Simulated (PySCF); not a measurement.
Level of theory: PBE0-D4/def2-TZVP // PBE0-D4/def2-SVP (PySCF). All species are isolated molecules in the gas phase. One relaxed conformer stands for a flexible species; it need not be the lowest. Delta-SCF ions had no search for a lower state. 

Reference species (SMILES): `[N](C)([In]([O]C)[O]C)C` (neutral, multiplicity 1).

The vertical ionisation energy (Delta-SCF) is 7.91 eV. The S1 oscillator strength comes out as 0.008.

Changed species: `C[N]([In]([O]C)[N](C)C)C` (2 of 3 OCH3 replaced by N(CH3)2; the reference has 1 of 3 OCH3 replaced by N(CH3)2).

Problem. Give the shifts of the vertical ionisation energy (Delta-SCF) and S1 oscillator strength.

Solution. the vertical ionisation energy (Delta-SCF) falls by 0.58 eV, to 7.33 eV; the S1 oscillator strength is nearly the same.
